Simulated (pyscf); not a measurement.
H₃C–C•=CH–F -> •H₂C–CH=CH–F, a hydrogen shift (doublet surface; C–H broken, C–H formed). PySCF, gas phase, ωB97X-D3(BJ)/def2-SVP geometries. Correlated levels are frozen-core, on RHF or UHF. ΔMP2 is the change of the MP2 total energy from the triple- to the quadruple-zeta basis. Energies in kcal/mol from the reactant's lowest minimum found.

Small-basis levels: PySCF, no dispersion term, spherical d functions. AM1 to PM7: differences of heats of formation from MOPAC, which are fitted to 298 K values and so differ in kind from electronic energies by zero-point and thermal terms. Open shells are spin-unrestricted. 

```tsv
level	barrier	reaction energy
HF/STO-3G	96.0	-21.5
MP2/6-31G*	50.1	-21.4
B3LYP/STO-3G	65.3	-24.3
B3LYP/3-21G	51.7	-22.6
B3LYP/6-31G*	46.6	-22.9
M06-2X/6-31G*	48.4	-20.9
PM6	44.5	-19.8
CCSD(T)/def2-TZVPP + ΔMP2(QZVPP)	45.4	-22.4
```

Against the last row the barrier runs from -0.9 (PM6) to +50.6 kcal/mol (HF/STO-3G). CCSD(T)/def2-TZVPP + ΔMP2(QZVPP) has limits of its own. H₃C–C•=CH–F lies 25.4 kcal/mol over its isomer •H₂C–C(=CH₂)–F (electronic energy, ωB97M-D3(BJ)/def2-TZVP). This is the saddle that the search found; another between the same sides may lie lower. The CCSD(T) − MP2 part came from the unnamed code, without density fitting, on the same reference. A UHF reference is spin-contaminated (<S²> up to 0.97 in 6-31G* and 1.11 in STO-3G, where a pure doublet has 0.75), which harms MP2 most.
